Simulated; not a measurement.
The same group exchange along the group Sc, Y.

Gas-phase electronic energies from the program, PBE0-D4/def2-TZVP geometries. CCSD(T)/CBS adds triple-zeta CCSD(T) − MP2 to the extrapolated MP2 energy (def2 sets, frozen cores). This one scheme is used for every species. Functionals use def2-TZVPP. Elements past krypton have def2 core potentials. For Sc, Y outer-core shells are correlated without core-valence functions, which leaves a few kJ/mol of doubt a bond. Scalar relativity is left out up to krypton. Each species was taken in one conformer, which may not be the lowest.

```json
{"reaction": "`[CH3][Sc]([CH3])[NH2]` + CH₄ → `[CH3][Sc]([CH3])[CH3]` + NH₃", "CCSD(T)/CBS(def2) (eV)": "?"}
{"reaction": "`[CH3][Y]([CH3])[NH2]` + CH₄ → `[CH3][Y]([CH3])[CH3]` + NH₃", "CCSD(T)/CBS(def2) (eV)": "1.34"}
```

Problem. Fill in the missing values. (Estimate.)

Solution. The calculation gave: `[CH3][Sc]([CH3])[NH2]` + CH₄ → `[CH3][Sc]([CH3])[CH3]` + NH₃: +1.36 eV.

Largest T1 diagnostic: 0.013, for `[CH3][Sc]([CH3])[NH2]`.

Wall times of runs on species here: PBE0-D4/def2-TZVP vibrational analysis (6 runs), 1.7 s to 3.1 min each. They ran on 2 to 4 threads of various AMD EPYC, Arm Neoverse and Intel Xeon processors (where recorded). Some shared hosts; development build.
